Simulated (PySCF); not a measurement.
Continuum solvent and chemical shifts

Geometry:
| atom | x (Å) | y (Å) | z (Å) |
| --- | --- | --- | --- |
| C1 | -1.785 | -0.391 | 0.641 |
| C2 | -1.057 | 0.424 | -0.385 |
| O3 | -1.033 | 1.621 | -0.426 |
| P4 | -0.276 | -0.556 | -1.832 |
| P5 | 1.712 | -0.677 | -1.475 |
| C6 | 2.021 | 0.180 | 0.209 |
| F7 | 3.248 | -0.145 | 0.617 |
| F8 | 1.173 | -0.196 | 1.175 |
| F9 | 1.958 | 1.502 | 0.106 |
| H10 | -1.143 | -1.199 | 1.019 |
| H11 | -2.666 | -0.854 | 0.167 |
| H12 | -2.110 | 0.261 | 1.463 |

GIAO PBE0/pcSseg-1 in PySCF 2.14 on one PBE0-D3(BJ)/def2-SVP conformer, non-relativistic, equivalent nuclei averaged. Solvents enter as an IEF-PCM continuum (dichloromethane with ε = 8.9, water with ε = 78.4) around the gas-phase geometry. Shifts are referred to TMS, CFCl3 computed in the same medium.

Gas phase, δ in ppm: C2 222.4, C6 134.5, C1 36.5, F7/F8/F9 -55.8, H10/H11/H12 2.61. Dipole moment 2.78 D.

Question: How does each δ change in the continuum?

Answer: 
```csv
atoms,environment,"Δδ, dichloromethane","Δδ, water"
C2,carbonyl carbon,+7.1,+8.5
C6,CF3 carbon,+1.1,+1.4
C1,methyl carbon α to a carbonyl,+2.0,+2.4
F7/F8/F9,fluorine of a CF3 group,+0.4,+0.4
H10/H11/H12,hydrogen on a methyl carbon α to a carbonyl,+0.20,+0.24
```

Changes are relative to the gas phase. The dipole moment becomes 3.55 D in dichloromethane, 3.73 D in water.

Question: Which of the listed nuclei move most (in ppm), and what does the model miss? (N and O are left out, as their reference compounds move with the solvent too.)

Answer: C2 (carbonyl carbon, +8.5 ppm) in water. A continuum only polarises the solute; specific hydrogen bonds, the anisotropy of aromatic solvents and changes of geometry or conformer are outside it.

Time and hardware: 3 timed runs behind this (PBE0/pcSseg-1 NMR shielding; inputs of 12 atoms) took 24 to 28 s of wall time each, on one thread of Arm Neoverse V2. The hosts were shared, so the times are rough.
